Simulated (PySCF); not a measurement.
[(1R,2S)-2-fluorocyclopropyl]methanol (C4H7FO), SMILES OC[C@H]1C[C@@H]1F.

Geometry optimised at PBE-D3(BJ)/def2-SVP. Other conformers were not sampled.

Two levels are set side by side: TDA-PBE/def2-SVPD (PySCF) and TDA-LC-ωPBE/def2-SVPD (PySCF). Vertical, same geometry. The lowest singlet is HOMO→LUMO 99 % with PBE and HOMO→LUMO 63 %, HOMO−2→LUMO 18 % with the other functional; states are paired by order. Differences are taken from unrounded values.

| quantity | TDA-LC-ωPBE |
|---|---|
| lowest singlet excitation (eV) | 7.60 |
| lowest triplet excitation (TDA) (eV) | 7.17 |

Q: What does TDA-PBE give, and how far is it from TDA-LC-ωPBE? (Estimate from the structure and the level; the computed values follow.)

A: 
```json
[
 {"quantity": "lowest singlet excitation (eV)", "TDA-PBE": "6.18", "TDA-PBE minus TDA-LC-ωPBE": "-1.42"},
 {"quantity": "lowest triplet excitation (TDA) (eV)", "TDA-PBE": "5.97", "TDA-PBE minus TDA-LC-ωPBE": "-1.20"}
]
```

Functionals without exact exchange tend to place singlet excitations lower, as here. Differences between two approximate levels are no errors against the true value.

Rough cost on one machine, each run with all the roots and properties that it gave: TDA-LC-ωPBE against TDA-PBE about 4 times.
